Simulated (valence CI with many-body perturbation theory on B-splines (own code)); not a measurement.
## Rg XCIX: what the settings do

Computed by valence CI with perturbative core correlation (CI+MBPT): three valence electrons over a frozen Dirac-Fock core [Ne], radial functions for each j: 6 s, 6 p, 5 d, 3 f, 1 g, with the one-electron correlation potential Σ1, the two-electron term Σ2, the three-electron term Σ3, Breit, model QED; selected CI, second order for the rest, scaled by the run's own slope (own B-spline code, finite nucleus).

No measured spectrum was set against this ion. As an estimate, large intervals hold to a few tenths of a per cent, small ones and those within an open d or f shell to about a per cent. The start configuration was taken from a lighter ion of the sequence.

The reference run has the lowest level (3s^2 3p1/2) J=1/2 and an ionisation energy of 19111.6 eV. Its largest variational space holds 2897 state functions.

Levels are named by their leading jj configuration (3d3/2^4 stands for four electrons in 3d with j = 3/2), which in mixed levels can hold well under half, so a name can repeat and another be missing. Letters in brackets count levels of one name in rising energy.

Changed runs:
A. highest l in the core sums 6 → 4
B. size limit of the variational space 10000 → 3000; three-electron term on → off
C. shift of the energy in Σ1 (hartree) 0 → -170.017
D. scale of Σ1 1 → 2 (bad on purpose)

Excitation energies of the reference run in × 10³ cm⁻¹, and shifts in cm⁻¹:

```tsv
Level	Reference	A	B	C	D
(3s 3p1/2^2) J=1/2	2625.4	-78	-245	+410	-4130
(3s^2 3p3/2) J=3/2	23195	+45	+80	-707	+5893
(3s 3p1/2 3p3/2) J=3/2 [a]	25354	-34	-342	-305	+1804
(3s 3p1/2 3p3/2) J=5/2	25611	-31	-211	-301	+1795
(3s 3p1/2 3p3/2) J=3/2 [b]	25801	-93	-21	-389	+1977
(3s 3p1/2 3p3/2) J=1/2	26024	-31	-10	-302	+1806
(3s^2 3d3/2) J=3/2	26476	-148	+585	-478	+2228
(3s 3p1/2 3d3/2) J=3/2 [a]	28166	-277	+71	-144	-1730
(3s 3p1/2 3d3/2) J=5/2	28450	-290	+326	-161	-1696
(3p1/2^2 3p3/2) J=3/2	28482	-173	-99	+5.1	-2044
(3s 3p1/2 3d3/2) J=1/2	28872	-290	+598	-164	-1678
(3s 3p1/2 3d3/2) J=3/2 [b]	29082	-237	+656	-87	-1842
Ionisation energy (eV)	19111.6	+0.018	+0.13	-0.24	+1.8
```

Timing: 5 timed runs behind this took 4.1 to 5.3 s of wall time each (median 4.8 s), on one thread of AMD EPYC 9R45 (Zen 5). The hosts were shared with other jobs, which can slow a run.
